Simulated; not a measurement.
Results of a calculation; reference values are marked as such.
Sm V, configuration [Xe] 4f4 (the NIST ground configuration). Code: a radial shooting solver on a logarithmic mesh with Libxc functionals. Model: scalar-relativistic Kohn-Sham, BLYP, spin-polarised, spherical densities, finite nucleus; open shells are filled with parallel spins first (spin-orbit coupling, left out, can overturn this in heavy ions); Fermi nuclear charge, rms radius 5.0819 fm.

Unscreened Slater integrals over Kohn-Sham orbitals (hartree). They are taken over the spin-up orbitals.

| integral | value |
|---|---|
| F0(4f,4f) | 1.0964 |
| F2(4f,4f) | 0.52579 |
| F4(4f,4f) | 0.33077 |
| F6(4f,4f) | 0.23821 |
| F0(4f,5p) | 0.70842 |
| F2(4f,5p) | 0.25107 |
| G2(4f,5p) | 0.12555 |
| G4(4f,5p) | 0.099139 |
| F0(4f,5s) | 0.78120 |
| G3(4f,5s) | 0.14582 |
| F0(4f,4d) | 1.2077 |
| F2(4f,4d) | 0.58319 |
| F4(4f,4d) | 0.37321 |
| G1(4f,4d) | 0.68738 |
| G3(4f,4d) | 0.43257 |
| G5(4f,4d) | 0.30613 |
| F0(5p,5p) | 0.59269 |
| F2(5p,5p) | 0.32142 |
| F0(5p,5s) | 0.62765 |
| G1(5p,5s) | 0.42359 |
| F0(5p,4d) | 0.73689 |
| F2(5p,4d) | 0.21559 |
| G1(5p,4d) | 0.060830 |
| G3(5p,4d) | 0.059741 |
| F0(5s,5s) | 0.67188 |
| F0(5s,4d) | 0.81915 |
| G2(5s,4d) | 0.089361 |
| F0(4d,4d) | 1.3581 |
| F2(4d,4d) | 0.69145 |
| F4(4d,4d) | 0.46302 |

Derived for the open shells (J is the average intra-shell exchange parameter used in DFT+U). 4f: F4/F2 = 0.629, F6/F2 = 0.453, J = (286 F2 + 195 F4 + 250 F6)/6435 = 0.04265 hartree.

Timing: the calculation behind this took 0.31 s of wall time on one thread (processor not recorded).
